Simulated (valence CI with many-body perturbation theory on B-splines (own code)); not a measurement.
## Forbidden lines of Md95+

Calculated by relativistic CI+MBPT: four valence electrons over a frozen Dirac-Fock core [He], a basis of 11 s, 11 p, 10 d, 8 f, 5 g, 2 h functions for each j, with the one-electron correlation potential Σ1 (screened to all orders), the two-electron term Σ2, the three-electron term Σ3, Breit, model QED; selected single and double excitations, second order for the rest, scaled by the run's own slope (own B-spline code, finite nucleus).

The last digits are not significant, and no measured levels were compared; by estimate large intervals hold to a few tenths of a per cent, small ones and those within an open d or f shell to about a per cent. Among the levels kept, up to 1000 cm⁻¹ of a level comes from second order outside the variational space, and about a tenth of that is noise between levels of different J, which matters for small intervals.

Lines 51 to 100 of 107 in falling wavelength, among levels below 33633 eV, chosen from the decays that carry over 1 % of a level's rate. Wavelengths and rates use the calculated energies. Electric multipoles are in the length gauge with retardation, E1 and E2 with the static RPA response of the core. M1 uses the relativistic operator with retardation. S is in atomic units (e²a₀⁴ for E2 and M2, e²a₀⁶ for E3), for M1 in squared Bohr magnetons. Weak lines are less certain than strong ones. Lines between different terms over intervals too small for the method are left out, as are lines whose strength nearly cancels. The highest levels of a list are the least certain.

Levels are named by their leading jj configuration (3d3/2^4 stands for four electrons in 3d with j = 3/2), which in mixed levels can hold well under half, so a name can repeat and another be missing. Letters in brackets count levels of one name in rising energy.

```tsv
λ vac (nm)	Upper	Lower	Type	A (s⁻¹)	S (a.u.)
0.05017	(2s 2p1/2 2p3/2 3p3/2) J=2 [a]	(2s 2p1/2^2 2p3/2) J=2	E2	8.36e+12	1.19e-06
0.05011	(2s^2 2p1/2 3p3/2) J=2	(2s^2 2p1/2^2) J=0	E2	1.01e+13	1.42e-06
0.05010	(2s^2 2p1/2 3p3/2) J=1	(2s^2 2p1/2^2) J=0	M1	1.24e+12	1.74e-02
0.05001	(2s 2p1/2^2 4p3/2) J=2	(2s 2p1/2^2 2p3/2) J=2	E2	2.94e+12	4.11e-07
0.04997	(2s^2 2p1/2 4p3/2) J=1	(2s^2 2p1/2 2p3/2) J=2	E2	3.33e+12	2.78e-07
0.04997	(2s^2 2p1/2 4p3/2) J=2	(2s^2 2p1/2 2p3/2) J=2	E2	2.38e+12	3.31e-07
0.04994	(2s^2 2p1/2 4p3/2) J=1	(2s^2 2p1/2 2p3/2) J=1	E2	2.42e+12	2.02e-07
0.04993	(2s^2 2p3/2 3p3/2) J=3	(2s^2 2p1/2 2p3/2) J=2	E2	5.30e+12	1.03e-06
0.04993	(2s^2 2p3/2 3p3/2) J=3	(2s^2 2p1/2 2p3/2) J=2	M1	9.56e+11	3.09e-02
0.04993	(2s^2 2p3/2 3p3/2) J=1	(2s^2 2p1/2 2p3/2) J=2	E2	9.92e+12	8.25e-07
0.04991	(2s^2 2p3/2 3p3/2) J=3	(2s^2 2p1/2 2p3/2) J=1	E2	8.06e+12	1.56e-06
0.04990	(2s^2 2p3/2 3p3/2) J=1	(2s^2 2p1/2 2p3/2) J=1	E2	9.17e+11	7.60e-08
0.04990	(2s^2 2p3/2 3p3/2) J=1	(2s^2 2p1/2 2p3/2) J=1	M1	8.82e+11	1.22e-02
0.04985	(2s^2 2p3/2 3d5/2) J=4	(2s 2p1/2^2 2p3/2) J=2	E2	1.49e+12	3.67e-07
0.04984	(2s^2 2p3/2 3p3/2) J=2	(2s^2 2p1/2 2p3/2) J=2	E2	9.32e+12	1.28e-06
0.04981	(2s^2 2p3/2 3p3/2) J=2	(2s^2 2p1/2 2p3/2) J=1	E2	3.45e+12	4.73e-07
0.04975	(2s^2 2p3/2 3p3/2) J=0	(2s^2 2p1/2 2p3/2) J=2	E2	1.28e+13	3.48e-07
0.04964	(2s 2p1/2^2 4f7/2) J=3	(2s 2p1/2^2 2p3/2) J=1	E2	3.44e+13	6.48e-06
0.04937	(2s 2p1/2^2 4f7/2) J=4	(2s 2p1/2^2 2p3/2) J=2	E2	4.61e+13	1.09e-05
0.04932	(2s^2 2p1/2 4f7/2) J=4	(2s^2 2p1/2 2p3/2) J=2	E2	4.44e+13	1.04e-05
0.04929	(2s^2 2p1/2 4f7/2) J=3	(2s^2 2p1/2 2p3/2) J=1	E2	3.76e+13	6.84e-06
0.04911	(2s 2p1/2 2p3/2 3d5/2) J=5	(2s 2p1/2^2 2p3/2) J=2	E3	2.53e+11	6.09e-08
0.04898	(2s 2p1/2 2p3/2 3d3/2) J=2 [a]	(2s^2 2p1/2 2p3/2) J=1	E2	2.77e+13	3.49e-06
0.04898	(2p1/2^2 2p3/2 3d3/2) J=2	(2s 2p1/2^2 2p3/2) J=1	E2	2.90e+13	3.64e-06
0.04898	(2s 2p1/2 2p3/2 3d3/2) J=0 [a]	(2s^2 2p1/2 2p3/2) J=2	E2	5.58e+12	1.40e-07
0.04896	(2s 2p1/2 2p3/2 3d3/2) J=3 [a]	(2s^2 2p1/2 2p3/2) J=1	E2	4.93e+13	8.67e-06
0.04896	(2p1/2^2 2p3/2 3d3/2) J=3	(2s 2p1/2^2 2p3/2) J=1	E2	5.26e+13	9.25e-06
0.04894	(2s 2p1/2^2 3d3/2) J=2	(2s^2 2p1/2^2) J=0	E2	6.84e+13	8.57e-06
0.04892	(2s 2p1/2 2p3/2 3d3/2) J=4	(2s^2 2p1/2 2p3/2) J=2	E2	6.84e+13	1.54e-05
0.04886	(2s^2 2p3/2 3d5/2) J=4	(2s^2 2p1/2 2p3/2) J=2	M2	5.98e+11	1.34e-07
0.04886	(2s^2 2p3/2 3d5/2) J=4	(2s^2 2p1/2 2p3/2) J=2	E3	1.05e+11	2.00e-08
0.04884	(2s^2 2p3/2 3d5/2) J=4	(2s^2 2p1/2 2p3/2) J=1	E3	1.87e+11	3.54e-08
0.04871	(2p1/2^2 2p3/2 3d3/2) J=2	(2s 2p1/2^2 2p3/2) J=2	E2	6.22e+13	7.62e-06
0.04869	(2s 2p1/2 2p3/2 3d3/2) J=2 [c]	(2s^2 2p1/2 2p3/2) J=2	E2	2.37e+13	2.89e-06
0.04869	(2p1/2^2 2p3/2 3d3/2) J=3	(2s 2p1/2^2 2p3/2) J=2	E2	3.92e+13	6.70e-06
0.04869	(2s 2p1/2 2p3/2 3d3/2) J=3 [c]	(2s^2 2p1/2 2p3/2) J=2	E2	2.50e+13	4.28e-06
0.04868	(2p1/2^2 2p3/2 3d3/2) J=1	(2s 2p1/2^2 2p3/2) J=2	E2	8.38e+13	6.14e-06
0.04867	(2s 2p1/2 2p3/2 3d3/2) J=2 [c]	(2s^2 2p1/2 2p3/2) J=1	E2	2.77e+13	3.38e-06
0.04866	(2s 2p1/2 2p3/2 3d3/2) J=3 [c]	(2s^2 2p1/2 2p3/2) J=1	E2	9.13e+12	1.56e-06
0.04865	(2p1/2^2 2p3/2 3d3/2) J=0	(2s 2p1/2^2 2p3/2) J=2	E2	9.23e+13	2.25e-06
0.04864	(2s 2p1/2 2p3/2 3d3/2) J=1 [c]	(2s^2 2p1/2 2p3/2) J=1	E2	5.58e+13	4.07e-06
0.04823	(2s 2p1/2 2p3/2 3d5/2) J=4 [a]	(2s^2 2p1/2 2p3/2) J=2	E2	3.64e+12	7.64e-07
0.04814	(2p1/2^2 2p3/2 3d5/2) J=2	(2s 2p1/2^2 2p3/2) J=1	E2	6.24e+13	7.20e-06
0.04813	(2s 2p1/2 2p3/2 3d5/2) J=2 [a]	(2s^2 2p1/2 2p3/2) J=1	E2	6.48e+13	7.47e-06
0.04809	(2s 2p1/2^2 3d5/2) J=2	(2s^2 2p1/2^2) J=0	E2	1.17e+14	1.34e-05
0.04808	(2s 2p1/2 2p3/2 3d5/2) J=3 [b]	(2s^2 2p1/2 2p3/2) J=2	E2	5.73e+13	9.20e-06
0.04807	(2s 2p1/2 2p3/2 3d5/2) J=1 [a]	(2s^2 2p1/2 2p3/2) J=1	E2	9.71e+13	6.68e-06
0.04806	(2p1/2^2 2p3/2 3d5/2) J=1	(2s 2p1/2^2 2p3/2) J=1	E2	8.37e+13	5.75e-06
0.04806	(2s 2p1/2 2p3/2 3d5/2) J=2 [b]	(2s^2 2p1/2 2p3/2) J=2	E2	1.01e+14	1.16e-05
0.04803	(2s 2p1/2 2p3/2 3d5/2) J=1 [b]	(2s^2 2p1/2 2p3/2) J=2	E2	8.80e+13	6.02e-06
```

Run time: the run behind this needed 76 s of wall time on one thread of AMD EPYC 7R43 (Zen 3). The host was shared, so the time is rough.
